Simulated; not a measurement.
Effect of the nuclear size on the actinium ion Ac22+, [Kr] 4d10 4f14 5s2 5p5. All-electron calculation, Dirac Kohn-Sham, PBE, spin-unpolarised, spherical densities, finite nucleus; open shells are shared between the two j in proportion to 2j + 1; Fermi nuclear charge, rms radius 5.6697 fm. Program: a radial shooting solver on a logarithmic mesh with Libxc functionals. The rms radius is varied about that value; shifts are against it.

[
 {"rms radius (fm)": "5.0857", "total energy shift (eV)": "-51.8", "density at nucleus (e/bohr^3)": "5.13e+06", "1s1/2 shift (meV)": "-20200", "2s1/2 shift (meV)": "-3300", "4p1/2 shift (meV)": "-10.1", "5s1/2 shift (meV)": "-57.2", "5p1/2 shift (meV)": "-2.02", "5p3/2 shift (meV)": "3.86", "6s1/2 (empty) shift (meV)": "-23.0"},
 {"rms radius (fm)": "5.3295", "total energy shift (eV)": "-30.5", "density at nucleus (e/bohr^3)": "5.006e+06", "1s1/2 shift (meV)": "-11900", "2s1/2 shift (meV)": "-1950", "4p1/2 shift (meV)": "-5.94", "5s1/2 shift (meV)": "-33.7", "5p1/2 shift (meV)": "-1.19", "5p3/2 shift (meV)": "2.27", "6s1/2 (empty) shift (meV)": "-13.5"},
 {"rms radius (fm)": "5.6697", "total energy shift (eV)": "0", "density at nucleus (e/bohr^3)": "4.846e+06", "1s1/2 shift (meV)": "0.000", "2s1/2 shift (meV)": "0.000", "4p1/2 shift (meV)": "0.000", "5s1/2 shift (meV)": "0.000", "5p1/2 shift (meV)": "0.000", "5p3/2 shift (meV)": "0.000", "6s1/2 (empty) shift (meV)": "0.000"},
 {"rms radius (fm)": "5.8681", "total energy shift (eV)": "18.2", "density at nucleus (e/bohr^3)": "4.76e+06", "1s1/2 shift (meV)": "7110", "2s1/2 shift (meV)": "1160", "4p1/2 shift (meV)": "3.56", "5s1/2 shift (meV)": "20.1", "5p1/2 shift (meV)": "0.715", "5p3/2 shift (meV)": "-1.36", "6s1/2 (empty) shift (meV)": "8.07"},
 {"rms radius (fm)": "6.5031", "total energy shift (eV)": "78.4", "density at nucleus (e/bohr^3)": "4.51e+06", "1s1/2 shift (meV)": "30700", "2s1/2 shift (meV)": "5000", "4p1/2 shift (meV)": "15.4", "5s1/2 shift (meV)": "86.5", "5p1/2 shift (meV)": "3.10", "5p3/2 shift (meV)": "-5.84", "6s1/2 (empty) shift (meV)": "34.8"}
]

Slopes of the eigenvalues against <r^2> in GHz/fm^2, as finite differences over the two radii next to the reference (eigenvalue slopes, not the field-shift constants of lines): 1s1/2 763000, 2s1/2 125000, 4p1/2 381, 5s1/2 2150, 5p1/2 76.5, 5p3/2 -145, 6s1/2 (empty) 866.

Cost: 5 timed runs behind this took 0.2 s of wall time each, on one thread (processor not recorded).
